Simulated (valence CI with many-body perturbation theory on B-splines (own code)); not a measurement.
**At12+ in brief**

Calculated by valence CI with perturbative core correlation (CI+MBPT): five valence electrons over a frozen Dirac-Fock core [Xe] 4f14, radial functions for each j: 7 s, 7 p, 8 d, 6 f, 4 g, 1 h, with the one-electron correlation potential Σ1 (screened to all orders), the two-electron term Σ2, the three-electron term Σ3, Breit, model QED; selected single and double excitations, second order for the rest, scaled by the run's own slope (own B-spline code, finite nucleus).

No measured levels were compared; by estimate terms of the open shell hold to 2 to 4 % of their energy, and close levels can change places. Among the levels kept, up to 970 cm⁻¹ of a level comes from second order outside the variational space, and about a tenth of that is noise between levels of different J, which matters for small intervals. Excitations out of the core, of the other parity, are not computed and may begin above about 56.7 eV (a cautious bound); beyond it only levels of the ground parity were kept, without lifetimes.

Levels are named by their leading jj configuration (3d3/2^4 stands for four electrons in 3d with j = 3/2), which in mixed levels can hold well under half, so a name can repeat and another be missing.

Rates and lifetimes use the calculated energies. Strong lines usually hold to 10 to 20 %, long lifetimes can be off by a factor of two.

Question: What is the ground level?

Answer: (5d3/2^4 5d5/2) J=5/2, composition 38 % 5d5 6S + 30 % 5d5 4P + 13 % 5d5 2D, g = 1.596.

Question: What is the ionisation energy?

Answer: 236.55 eV; NIST lists 236 ± 3 eV (theoretical).

Question: Name the longest-lived excited levels whose lifetime is computed, and their main decay.

Answer: (5d3/2^3 5d5/2^2) J=9/2 at 49964 cm⁻¹ lives 124 ms, mostly by M1 to (5d3/2^3 5d5/2^2) J=7/2; (5d3/2^3 5d5/2^2) J=1/2 at 54405 cm⁻¹ lives 24.9 ms, mostly by M1 to (5d3/2^3 5d5/2^2) J=3/2; (5d3/2^3 5d5/2^2) J=7/2 at 60862 cm⁻¹ lives 12.0 ms, mostly by M1 to (5d3/2^4 5d5/2) J=5/2. The lifetime of (5d3/2^3 5d5/2^2) J=11/2 is too uncertain to give, and may be longer.

Question: How well does LS coupling describe the low levels?

Answer: Among the lowest 20 levels the leading LS term, summed over configurations, holds 50 % on average. For single configurations the figures are 49 % in LS and 85 % in jj coupling. Terms mix most in the J = 5/2 level at 26229 cm⁻¹, where the leading one holds 32 %.

The run behind this took 26 min of wall time on one thread of Intel Xeon at 2.3 GHz. The host was shared with other jobs, which can slow a run.
